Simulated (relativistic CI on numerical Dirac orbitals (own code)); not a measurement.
## Slater and spin-orbit integrals, Bh9+

These numbers are calculated, not measured: Dirac-Coulomb-Breit CI, separate exchange-only KLI orbitals for each configuration, QED by a radiative potential, unscaled Slater integrals (own radial code, finite nucleus).

Slater integrals F^k, G^k are unscaled and averaged over j, outside the closed core [Xe] 4f14; ζ comes from projecting the Hamiltonian with its Breit term on Σ l·s of the shell.

- 5d10.5f12.6s2.6p6: F^2(5f,5f) = 127950, F^4(5f,5f) = 85349, F^6(5f,5f) = 63414, ζ(5f) = 9559.5 cm⁻¹; <r>(5f) = 0.7916, <r^2>(5f) = 0.7265 (bohr units).
- 5d10.5f14.6s2.6p4: F^2(6p,6p) = 87905, ζ(6p) = 177880 cm⁻¹; <r>(6p) = 1.22, <r^2>(6p) = 1.662 (bohr units).
- 5d10.5f13.6s2.6p5: ζ(5f) = 9218.4, F^2(5f,6p) = 80241, G^2(5f,6p) = 42822, G^4(5f,6p) = 33701, ζ(6p) = 181260 cm⁻¹; <r>(5f) = 0.7991, <r^2>(5f) = 0.741, <r>(6p) = 1.213, <r^2>(6p) = 1.641 (bohr units).

Averages of the first 10 configurations, taken without configuration mixing, which lowers the lowest level and can move excited configurations by several eV; other configurations of the list can lie among them:

```json
{"Configuration": "5d10.5f12.6s2.6p6", "Parity": "even", "States": "91", "Average energy above the lowest level (eV)": "15.5"}
{"Configuration": "5d10.5f14.6s2.6p4", "Parity": "even", "States": "15", "Average energy above the lowest level (eV)": "22.9"}
{"Configuration": "5d10.5f13.6s2.6p5", "Parity": "even", "States": "84", "Average energy above the lowest level (eV)": "18.1"}
{"Configuration": "5d10.5f12.6s2.6p5.6d", "Parity": "odd", "States": "5460", "Average energy above the lowest level (eV)": "72.3"}
{"Configuration": "5d10.5f13.6s2.6p4.6d", "Parity": "odd", "States": "2100", "Average energy above the lowest level (eV)": "74.4"}
{"Configuration": "5d10.5f14.6s.6p5", "Parity": "odd", "States": "12", "Average energy above the lowest level (eV)": "80.8"}
{"Configuration": "5d10.5f14.6p6", "Parity": "even", "States": "1", "Average energy above the lowest level (eV)": "142.8"}
{"Configuration": "5d10.5f13.6s2.6p4.7s", "Parity": "odd", "States": "420", "Average energy above the lowest level (eV)": "87.4"}
{"Configuration": "5d10.5f11.6s2.6p6.6d", "Parity": "odd", "States": "3640", "Average energy above the lowest level (eV)": "72.4"}
{"Configuration": "5d10.5f13.6s.6p6", "Parity": "odd", "States": "28", "Average energy above the lowest level (eV)": "78.3"}
```

Time and hardware: the calculation behind this took 7.3 s (wall time) on one thread (processor not recorded).
